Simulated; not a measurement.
```yaml
crystal:
  periodic: [false, false, false]
  atoms:
    - {symbol: C, position_ang: [-0.722476, -0.259995, 1.270051]}
    - {symbol: C, position_ang: [0.308873, 0.168062, 0.231931]}
    - {symbol: C, position_ang: [0.986053, -1.016841, -0.447053]}
    - {symbol: Ga, position_ang: [-0.465465, 1.404461, -1.080645]}
    - {symbol: F, position_ang: [0.077803, 1.573795, -2.736834]}
    - {symbol: F, position_ang: [-1.789284, 2.503655, -0.754639]}
    - {symbol: H, position_ang: [-0.245285, -0.872924, 2.042091]}
    - {symbol: H, position_ang: [-1.516324, -0.864760, 0.823566]}
    - {symbol: H, position_ang: [-1.194419, 0.591978, 1.763221]}
    - {symbol: H, position_ang: [1.077307, 0.770820, 0.732000]}
    - {symbol: H, position_ang: [0.262428, -1.651132, -0.965899]}
    - {symbol: H, position_ang: [1.486278, -1.641783, 0.300395]}
    - {symbol: H, position_ang: [1.734512, -0.705356, -1.178174]}
basis:
  gaussian: {orbitals: STO-3G}
magnetization: {spin_polarized: true, initial_magnetization: 0}
hamiltonian: {xc: {name: PBEsol}}
output: {forces: true}
```

```sh
$ dft run in.yaml --threads 4 --pin off --events-out ev --progress --plain --max-ram 11315MiB
```

Output, abridged:

```
Functional definition: PBEsol
640 factors; integrals over basis functions are off by at most 6.1e-5 eV
mean field evaluation 1: about -59120.8175 eV, gradient 2.1e2 eV
mean field evaluation 2: about -59858.0385 eV, gradient 1.0e2 eV
mean field evaluation 4: about -59908.2346 eV, gradient 1.1e2 eV
mean field evaluation 8: about -59908.2343 eV, gradient 1.1e2 eV
mean field evaluation 16: about -60216.5273 eV, gradient 1.6e0 eV
mean field evaluation 32: about -60216.3408 eV, gradient 1.3e-1 eV
mean field -60216.34117669 eV, -2212.9097221413 hartree, gradient 8.0e-6 eV, S^2 0.026968; 11 other end points of the search recorded, 0 dependent functions left out
reference -60216.34120253 eV, -2212.9097230908 hartree; 37, 37 occupied and 13, 13 virtual orbitals, 640 factors
Total energy: -60216.34120253 eV, -2212.9097230908 hartree
Atom 0 at    -0.722476    -0.259995     1.270051 Å, force    -0.178488    -0.433317     0.394505 eV/Å
Atom 1 at     0.308873     0.168062     0.231931 Å, force    -1.296546     2.824839    -2.516279 eV/Å
Atom 2 at     0.986053    -1.016841    -0.447053 Å, force     0.173827    -0.589427     0.042776 eV/Å
Atom 3 at    -0.465465     1.404461    -1.080645 Å, force    -0.020881     0.050891    -0.044815 eV/Å
Atom 4 at     0.077803     1.573795    -2.736834 Å, force    -1.267231     0.083629     2.660213 eV/Å
Atom 5 at    -1.789284     2.503655    -0.754639 Å, force     2.211972    -1.650534    -1.034152 eV/Å
Atom 6 at    -0.245285    -0.872924     2.042091 Å, force     0.177833    -0.284906     0.390189 eV/Å
Atom 7 at    -1.516324    -0.864760     0.823566 Å, force    -0.319223    -0.241555    -0.236194 eV/Å
Atom 8 at    -1.194419     0.591978     1.763221 Å, force    -0.155503     0.452935     0.192189 eV/Å
Atom 9 at     1.077307     0.770820     0.732000 Å, force     0.416990     0.108924     0.361102 eV/Å
Atom 10 at     0.262428    -1.651132    -0.965899 Å, force    -0.344414    -0.234067    -0.211570 eV/Å
Atom 11 at     1.486278    -1.641783     0.300395 Å, force     0.257017    -0.322073     0.308323 eV/Å
Atom 12 at     1.734512    -0.705356    -1.178174 Å, force     0.344645     0.234661    -0.306288 eV/Å
Dipole moment:     0.028749    -0.023095     0.039696 e Å
```

Hardware: 4 threads of an Arm Neoverse V1 on a shared host. Wall time 6 s, peak host memory 0.13 GiB.
